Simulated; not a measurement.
Ge V, configuration [Ar] 3d8 4p2 (not the ground configuration). Calculated with a radial shooting solver on a logarithmic mesh with Libxc functionals: Dirac Kohn-Sham, LDA (Slater exchange, Perdew-Wang correlation), spin-unpolarised, spherical densities, finite nucleus; open shells are shared between the two j in proportion to 2j + 1; Fermi nuclear charge, rms radius 4.0742 fm.

Normalised radial functions P(r) = r R(r) (large component), r in bohr:

r           3p1/2   3d5/2    4p3/2
0.004485   0.0099  0.0000   0.0026
0.005097   0.0123  0.0001   0.0034
0.005793   0.0152  0.0001   0.0043
0.006637   0.0192  0.0001   0.0056
0.007543   0.0239  0.0002   0.0071
0.008642   0.0301  0.0003   0.0091
0.009822   0.0375  0.0004   0.0115
0.01116    0.0465  0.0006   0.0146
0.01279    0.0585  0.0009   0.0186
0.01454    0.0724  0.0013   0.0233
0.01652    0.0894  0.0018   0.0291
0.01893    0.1114  0.0027   0.0367
0.02151    0.1365  0.0038   0.0454
0.02445    0.1665  0.0054   0.0559
0.02801    0.2043  0.0078   0.0692
0.03184    0.2460  0.0110   0.0839
0.03618    0.2938  0.0155   0.1009
0.04146    0.3513  0.0221   0.1214
0.04712    0.4110  0.0307   0.1428
0.05355    0.4749  0.0423   0.1658
0.06135    0.5448  0.0590   0.1911
0.06973    0.6088  0.0800   0.2144
0.07925    0.6664  0.1074   0.2355
0.0908     0.7137  0.1452   0.2529
0.1032     0.7373  0.1906   0.2617
0.1182     0.7308  0.2510   0.2594
0.1344     0.6862  0.3205   0.2430
0.1527     0.5967  0.4029   0.2099
0.175      0.4471  0.5044   0.1544
0.1989     0.2544  0.6115   0.0828
0.226      0.0164  0.7265  -0.0053
0.259     -0.2729  0.8519  -0.1111
0.2943    -0.5597  0.9658  -0.2137
0.3345    -0.8363  1.0675  -0.3080
0.3832    -1.0894  1.1524  -0.3850
0.4356    -1.2635  1.2023  -0.4225
0.495     -1.3572  1.2167  -0.4157
0.5672    -1.3607  1.1901  -0.3532
0.6446    -1.2789  1.1266  -0.2424
0.7326    -1.1310  1.0306  -0.0877
0.8394    -0.9278  0.9009   0.1107
0.954     -0.7208  0.7624   0.3111
1.084     -0.5230  0.6182   0.5036
1.242     -0.3429  0.4697   0.6756
1.412     -0.2119  0.3435   0.7871
1.617     -0.1151  0.2306   0.8374
1.838     -0.0583  0.1477   0.8162
2.089     -0.0264  0.0874   0.7347
2.394     -0.0098  0.0453   0.6002
2.721     -0.0033  0.0219   0.4531
3.092     -0.0009  0.0094   0.3106
3.543     -0.0002  0.0033   0.1850
4.026     0.0000  0.0010   0.1006
4.576     0.0000  0.0003   0.0479
5.243     0.0000  0.0001   0.0185
5.959     0.0000  0.0000   0.0064

3p1/2: eigenvalue -191.85 eV, 1 radial node at r = 0.228 bohr, <r> = 0.624 bohr, 90 % of the charge inside 0.954 bohr. 3d5/2: eigenvalue -101.44 eV, 0 radial nodes, <r> = 0.666 bohr, 90 % of the charge inside 1.10 bohr. 4p3/2: eigenvalue -47.968 eV, 2 radial nodes at r = 0.224, 0.780 bohr, <r> = 1.85 bohr, 90 % of the charge inside 2.70 bohr.

Run time: the calculation behind this needed 0.12 s of wall time on one thread of Arm Neoverse N1. The host was shared, so the time is rough.
